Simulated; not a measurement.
Born–Oppenheimer molecular dynamics of GaH3O2 (6 atoms, charge 0, multiplicity 1). It starts at the highest image of a converged band. Of that band: The profile has 2 maxima (images 2, 7) with wells between them (image 3): this band takes more than one step, which may be the mechanism or a detour left from its start path. A vibrational analysis at the climbing image gives one clearly imaginary mode, 785i cm⁻¹: a first-order saddle point.

These are results of an electronic-structure code, UKS B3LYP/def2-SVP, not measurements.

```yaml
ensemble: NVE (velocity Verlet)
time_step: 0.5 fs
steps_asked: 200
starting_velocities_drawn_for: 100 K
seed: 6217
```

First frame:

```xyz
6
Properties=species:S:1:pos:R:3
Ga -0.095 1.017 -0.042
O 0.475 -0.938 0.327
O -0.456 0.241 -1.524
H 0.047 -0.823 -0.702
H 0.085 2.049 1.080
H -0.056 -1.547 0.861
```

What does the run give?

The run went to its last step.

| Quantity | Value |
| --- | --- |
| steps done | 200 |
| time covered | 100 fs |
| mean temperature over the second half | 68 K |
| spread of the potential energy over the second half | 2.5 meV per atom |
| mean potential energy of the second half above the start | 2.7 meV per atom |

The conserved energy stayed within 0.03 meV per atom of its start (net change 0.0058 meV per atom), so the integration is sound. A run of 0.1 ps of so small a system gives no equilibrium averages. The orbitals were unrestricted but ended closed-shell.

What happens to the structure?

Between its relaxed ends the band would form O2–H4 and break O3–H4. These pairs go: O2–H4 1.12 → 0.99 Å, O3–H4 1.44 → 2.39 Å. In the last frame they stand as after the step (other bonds may differ from the relaxed reactants and products). Also parted: Ga1–O2 2.07 → 2.37 Å. It ends as GaHO + H2O. Pairs count as bonded within 1.25 times the sum of covalent radii (0.12 Å more for H–H). This is one draw of velocities; another would differ in detail.

How do temperature and energy run in time?


```
time (fs)  T (K)  potential energy less start (eV)  conserved less start (meV/atom)
        0    100                             0.000                             0.00
        8     69                             0.016                             0.01
       16    108                            -0.004                             0.02
       24    184                            -0.043                            -0.01
       32    200                            -0.052                             0.01
       40    152                            -0.027                             0.00
       48    123                            -0.012                             0.01
       56    110                            -0.005                             0.02
       64     86                             0.007                             0.00
       72     60                             0.020                            -0.01
       80     36                             0.033                             0.01
       88     38                             0.032                             0.02
       96     69                             0.016                             0.00
```

Run time: 3.5 min on 2 threads of Intel(R) Xeon(R) 6975P-C (Granite Rapids) (shared host), peak memory 0.21 GiB.
